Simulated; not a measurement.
All-electron atom: Es III in [Rn] 5f11.

All-electron calculation, scalar-relativistic Kohn-Sham, LDA (Slater exchange, Perdew-Wang correlation), spin-polarised, spherical densities, finite nucleus; open shells are filled with parallel spins first (spin-orbit coupling, left out, can overturn this in heavy ions); Fermi nuclear charge, rms radius 5.85 fm (estimated from 0.836 A^(1/3) + 0.57 fm). Program: a radial shooting solver on a logarithmic mesh with Libxc functionals.

Energy parts (hartree):
part                       energy
total                 -33777.6143
kinetic                41031.1016
electron-nucleus      -86683.5297
Hartree                12398.5206
exchange-correlation    -523.7068

Orbitals (lengths in bohr, moments of r in powers of bohr; r(max) is where P^2 peaks):
orbital  occ.  eigenvalue (hartree)      <r^2>    r(max)       <r^4>   <1/r>
1s up       1             -5104.544  0.0002116  0.007072   1.315e-07   140.7
1s down     1             -5104.544  0.0002116  0.007072   1.315e-07   140.7
2s up       1             -982.8389   0.003129   0.04300  0.00001732   33.23
2s down     1             -982.8380   0.003129   0.04300  0.00001732   33.23
2p up       3             -794.2613   0.002918   0.03757  0.00001708   26.55
2p down     3             -794.2604   0.002918   0.03757  0.00001708   26.55
3s up       1             -254.2311    0.02008    0.1224   0.0006091   12.16
3s down     1             -254.2166    0.02007    0.1224   0.0006091   12.16
3p up       3             -202.7558    0.02220    0.1270   0.0007711   10.31
3p down     3             -202.7406    0.02220    0.1270   0.0007711   10.31
3d up       5             -162.9263    0.01861    0.1041   0.0006018   9.473
3d down     5             -162.9139    0.01861    0.1041   0.0006017   9.473
4s up       1             -67.78561    0.09120    0.2714     0.01187   5.330
4s down     1             -67.77496    0.09121    0.2714     0.01186   5.330
4p up       3             -51.01638     0.1087    0.2937     0.01715   4.591
4p down     3             -51.00648     0.1087    0.2937     0.01714   4.591
4d up       5             -35.86018     0.1176    0.2962     0.02109   4.143
4d down     5             -35.84925     0.1176    0.2962     0.02107   4.143
4f up       7             -20.42331     0.1118    0.2533     0.02167   3.805
4f down     7             -20.40816     0.1117    0.2534     0.02163   3.805
5s up       1             -15.93608     0.3732    0.5529      0.1945   2.465
5s down     1             -15.89125     0.3726    0.5526      0.1939   2.468
5p up       3             -10.55960     0.4816    0.6187      0.3300   2.097
5p down     3             -10.50455     0.4808    0.6183      0.3289   2.100
5d up       5              -5.39668     0.6531    0.6910      0.6420   1.758
5d down     5              -5.33430     0.6523    0.6902      0.6414   1.760
5f up       7              -0.73561      1.592    0.8482       5.637   1.183
5f down     4              -0.67738      1.656    0.8483       6.323   1.171
6s up       1              -2.70360      1.815     1.162       4.760   1.042
6s down     1              -2.64977      1.831     1.163       4.855   1.037
6p up       3              -1.46477      2.936     1.416       13.02  0.8001
6p down     3              -1.42658      2.988     1.422       13.54  0.7925

The highest occupied level is 5f down at -18.432 eV. Spin moment in Bohr magnetons: 3.

Cost: the calculation behind this needed 2.4 s of wall time on one thread (processor not recorded).
